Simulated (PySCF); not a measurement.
## Diatomic cations of Te with the halogens

CCSD(T) with double-zeta basis sets in PySCF, for the lowest determinant that a PBE0 search found; no spin–orbit coupling. De refers to high-spin ground-configuration atoms (the charge goes to the atom of lower measured ionisation energy or higher electron affinity, which is not always the lowest computed limit).

```tsv
M	basis	reference, frozen orbitals	charged atom	state (unpaired electrons)	Re (Å)	ωe (cm⁻¹)	De (eV)
Br	def2-SVP	UHF, 13	Te+	triplet (π ↑↑)	2.435	290	1.84
I	def2-SVP	UHF, 8	Te+	triplet (π ↑↑)	2.627	232	1.79
At	def2-SVP	UHF, 8	Te+	triplet (π ↑↑)	2.725	198	n/a
```

The shortest bond is that of TeBr⁺ (2.435 Å), the longest that of TeAt⁺ (2.725 Å).

Down a group the atoms grow and get heavier, so bonds lengthen and wavenumbers fall; this series shows no clear exception.

Correlated steps freeze the inner cores (8 to 13 orbitals); shallow outer-core shells are correlated. Correlated levels converge slowly with the basis: in double zeta they bind strong bonds too weakly, by up to about 1 eV, and carry superposition errors of some tenths. Spin–orbit coupling is left out, which matters for elements this heavy, above all for dissociation energies. For an ion De counts to the pair picked by the measured ionisation energies or electron affinities, which need not be the lowest pair at this level. States were picked by a PBE0 search and need not be the measured ground states.
